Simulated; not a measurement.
Species: No V. Configuration: [Hg] 5f12 6p5.5 7p0.5 (fractional occupations, a model configuration). Calculated with a radial shooting solver on a logarithmic mesh with Libxc functionals: scalar-relativistic Kohn-Sham, revPBE, spin-unpolarised, spherical densities, point nucleus.

Normalised radial functions P(r) = r R(r), r in bohr:

| r | 5s | 5d | 5f |
|---|---|---|---|
| 0.002381 | 0.3186 | 0.0005 | 0.0000 |
| 0.003279 | 0.3420 | 0.0011 | 0.0000 |
| 0.004479 | 0.3425 | 0.0024 | 0.0000 |
| 0.006119 | 0.3061 | 0.0053 | 0.0000 |
| 0.008427 | 0.2124 | 0.0119 | 0.0002 |
| 0.01151 | 0.0544 | 0.0257 | 0.0005 |
| 0.01585 | -0.1670 | 0.0546 | 0.0014 |
| 0.02166 | -0.3884 | 0.1086 | 0.0042 |
| 0.02983 | -0.5046 | 0.2050 | 0.0119 |
| 0.04075 | -0.3655 | 0.3446 | 0.0313 |
| 0.05567 | 0.0738 | 0.5002 | 0.0758 |
| 0.07666 | 0.5942 | 0.5734 | 0.1686 |
| 0.1047 | 0.6360 | 0.3976 | 0.3188 |
| 0.1442 | -0.1131 | -0.1169 | 0.5031 |
| 0.197 | -0.9347 | -0.6804 | 0.5954 |
| 0.2714 | -0.5998 | -0.7099 | 0.4208 |
| 0.3707 | 0.8048 | 0.0809 | -0.0797 |
| 0.5065 | 1.6605 | 1.0790 | -0.7035 |
| 0.6974 | 1.1924 | 1.3775 | -1.0842 |
| 0.9528 | 0.4148 | 0.9102 | -1.0264 |
| 1.312 | 0.0649 | 0.3432 | -0.6997 |
| 1.793 | 0.0044 | 0.0746 | -0.3605 |
| 2.469 | 0.0001 | 0.0075 | -0.1291 |
| 3.373 | 0.0000 | 0.0003 | -0.0305 |
| 4.607 | 0.0000 | 0.0000 | -0.0039 |
| 6.345 | 0.0000 | 0.0000 | -0.0002 |
| 8.668 | 0.0000 | 0.0000 | 0.0000 |

5s: eigenvalue -528.20 eV, 4 radial nodes at r = 0.0125, 0.0533, 0.139, 0.313 bohr, <r> = 0.544 bohr, 90 % of the charge inside 0.766 bohr. 5d: eigenvalue -200.20 eV, 2 radial nodes at r = 0.136, 0.362 bohr, <r> = 0.713 bohr, 90 % of the charge inside 1.03 bohr. 5f: eigenvalue -57.232 eV, 1 radial node at r = 0.356 bohr, <r> = 0.968 bohr, 90 % of the charge inside 1.51 bohr.

Time and hardware: the calculation behind this needed 0.21 s of wall time on one thread (processor not recorded).
